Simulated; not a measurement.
A set of 12 reactions (redistribution), with CCSD(T)/CBS values in kJ/mol:

| reaction | ΔE |
| --- | --- |
| `N[Si](Cl)(Cl)Cl` + `N[SiH2][O][GeH2][NH2]` → `N[SiH2]O[Si](N)(Cl)Cl` + `[NH2][GeH2][Cl]` | -69.5 |
| `FB([SiH3])C[SiH3]` + `F[SiH2]O[SiH2]Cl` → `FB(Cl)C[SiH3]` + `F[SiH2]O[SiH2][SiH3]` | -4.2 |
| `N[SiH](N)O` + `[F][Al]1[CH2][SiH]1Cl` → `N[Si](N)(O)Cl` + `[F][Al]1[CH2][SiH2]1` | -17.7 |
| `O[SiH](O)S[SiH](O)Cl` + `CO[SiH2]Cl` → `CO[SiH](O)Cl` + `O[SiH](O)S[SiH2]Cl` | -6.1 |
| `B[SiH2]CN` + `CO[Si](O)(F)F` → `B[Si](O)(F)OC` + `NC[SiH2]F` | 23.5 |
| `N[SiH2][SbH][OH]` + `BOC` → `BO[SiH2]N` + `[CH3][SbH][OH]` | -162.9 |
| `C=CC[SiH](F)F` + `F[SiH2]N[SiH3]` → `F[SiH2]N[SiH](F)F` + `C=CC[SiH3]` | -16.3 |
| `ClBCl` + `C[CH2][Al]([Cl])[Cl]` → `CCB(Cl)Cl` + `[Cl][AlH][Cl]` | -12.1 |
| `[F][In]([F])[Br]` + `[F][Al]([F])[Br]` → `[F][In]([Br])[Br]` + `[F][Al]([F])[F]` | -105.7 |
| `[CH3][Al]([F])[SiH2]F` + `COC[SeH]` → `F[SiH2]OC[SeH]` + `[CH3][Al]([CH3])[F]` | -204.8 |
| `C[Si](O)(Cl)Br` + `[CH3][Mg][OH]` → `C[Si](C)(O)Cl` + `[OH][Mg][Br]` | -121.4 |
| `C[Si](F)(F)C=O` + `[CH3][SnH2][O][AlH2]` → `C[Si](F)(F)[O][AlH2]` + `[CH3][SnH2][CH]=O` | -105.1 |

Computed with an electronic-structure code on PBE0-D4/def2-TZVP structures; ΔE is electronic, products minus reactants. CBS: MP2 limit from def2 TZ/QZ plus the TZ coupled-cluster correction, frozen cores. This one scheme is used for every species. Functionals use def2-TZVPP. B3LYP here is the variant with VWN-RPA as its local correlation; programs differ in this. Elements past krypton have def2 core potentials. For Br, Ge, In, Mg, Sb, Se, Sn outer-core shells are correlated without core-valence functions, which leaves a few kJ/mol of doubt a bond. Scalar relativity is left out up to krypton. One conformer a species, not always the lowest.

(1) Give the mean, mean absolute and largest difference (level minus CCSD(T)/CBS, kJ/mol) for: r2SCAN-D4, PBE0-D4, B3LYP-D4, r2SCAN, HF/def2-TZVPP, MP2/def2-TZVPP, SCS-MP2/def2-TZVPP, CCSD/def2-TZVPP, CCSD(T)/def2-TZVPP, HF/def2-QZVPP, SCS-MP2/def2-QZVPP, HF/CBS(def2), MP2/CBS(def2), CCSD/CBS(def2). (An estimate is asked.)

The largest T1 diagnostic in the set is 0.015, for `[CH3][SnH2][CH]=O` (customary mark 0.02).

CCSD(T)/CBS is a level of theory with its own doubt, and the functionals carry their triple-zeta basis error, so these figures describe this set and don't rank the functionals.

Answers

(1) The calculation gave: 
```tsv
level	mean	mean absolute	largest
r2SCAN-D4	-0.1	3.9	7.8
PBE0-D4	2.2	5.2	19.6
B3LYP-D4	0.7	3.7	11.4
r2SCAN	0.0	3.8	7.6
HF/def2-TZVPP	-6.5	7.5	-33.1
MP2/def2-TZVPP	-2.3	3.1	-11.2
SCS-MP2/def2-TZVPP	-1.5	2.3	-7.4
CCSD/def2-TZVPP	-1.9	2.6	-8.3
CCSD(T)/def2-TZVPP	-0.7	1.6	-3.9
HF/def2-QZVPP	-6.7	7.9	-34.0
SCS-MP2/def2-QZVPP	-1.3	2.7	-7.9
HF/CBS(def2)	-6.8	8.0	-34.1
MP2/CBS(def2)	-1.6	3.4	-14.6
CCSD/CBS(def2)	-1.3	1.6	-4.3
```

Wall-clock times of runs on species here (4 to 13 atoms): PBE0-D4/def2-TZVPP single point (48 runs), 0.35 to 15 s each on 2 to 4 threads, plus one NVIDIA H100 GPU for 3 of the runs; r2SCAN-D4/def2-TZVPP single point (48 runs), 0.55 to 16 s each on 2 to 4 threads, plus one NVIDIA H100 GPU for 3 of the runs; PBE0-D4/def2-TZVP relaxation (48 runs), 1.9 s to 3.9 min each on 2 to 4 threads, plus one NVIDIA H100 GPU for 6 of the runs; PBE0-D4/def2-TZVP vibrational analysis (33 runs), 11 s to 5.9 min each on 2 to 4 threads, plus one NVIDIA H100 GPU for 2 of the runs. They ran on various AMD EPYC, Arm Neoverse and Intel Xeon processors (where recorded). Some hosts and some GPUs were shared with other jobs. The program was a development build.
